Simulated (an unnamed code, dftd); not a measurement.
System: AlCl, charge 0, singlet. AlCl (SMILES [Al][Cl]).
B3LYP-D3(BJ)/def2-TZVP minimum from the unnamed code:
```
Al
Cl 1 2.1602
```
Charge 0, spin multiplicity 1.

Wanted: enthalpy of formation at 298 K (by atomisation, with harmonic B3LYP-D3(BJ) thermal terms and the atoms' measured values of the G2/97 table; no spin-orbit terms), in kcal/mol. Open shells are spin-unrestricted; no spin-orbit coupling. Cores are frozen in correlated methods. Rows without X2C or -DK are non-relativistic. CBS(X,Y): correlation extrapolated as X^-3, Hartree-Fock from the larger set (Q,5: extrapolated as (X+1)exp(-9√X)). A bracket is a step between two methods taken in the basis named. The functionals are non-relativistic, so their misses hold any scalar relativity. Double hybrids freeze cores in their MP2 part. 'core' is core correlation in cc-pwCVTZ (1s frozen past Ne), 'X2C' scalar relativity in cc-pVTZ-DK, both at CCSD(T). For partners of very few electrons the exact lower level stands in for a higher one.

```csv
level,program,enthalpy of formation at 298 K (kcal/mol),difference against the last row
"HF/CBS(cc-pV(Q+d)Z,cc-pV(5+d)Z)",unnamed code,15.0,29.9
r2SCANh-D4/def2-TZVPD,unnamed code + dftd4,-12.1,2.8
B2GP-PLYP-D4/def2-TZVPD,unnamed code + dftd4,-12.0,2.9
MP2/cc-pV(T+d)Z,unnamed code,-14.5,0.4
"MP2/CBS(cc-pV(Q+d)Z,cc-pV(5+d)Z)",unnamed code,-19.9,-5.0
CCSD(T)/cc-pV(T+d)Z,unnamed code,-9.4,5.5
"CCSD(T)/CBS(cc-pV(Q+d)Z,cc-pV(5+d)Z) + core + X2C",unnamed code,-15.0,-0.1
CCSDT(Q)/cc-pV(D+d)Z,unnamed code,-2.4,12.5
CCSDT(Q)/cc-pV(T+d)Z,unnamed code,-9.3,5.6
CCSDT(Q)/cc-pV(Q+d)Z,unnamed code,-12.6,2.3
CCSDT(Q)/cc-pV(5+d)Z,unnamed code,-13.8,1.1
"CCSD(T)/CBS(cc-pV(Q+d)Z,cc-pV(5+d)Z) + [CCSDT(Q) - CCSD(T)]/cc-pV(T+d)Z + core + X2C",unnamed code,-15.0,-0.1
"CCSD(T)/CBS(cc-pV(Q+d)Z,cc-pV(5+d)Z) + [CCSDT(Q) - CCSD(T)]/cc-pV(5+d)Z + [CCSDTQ - CCSDT(Q)]/cc-pV(D+d)Z + core + X2C",unnamed code,-14.9,0.0
```
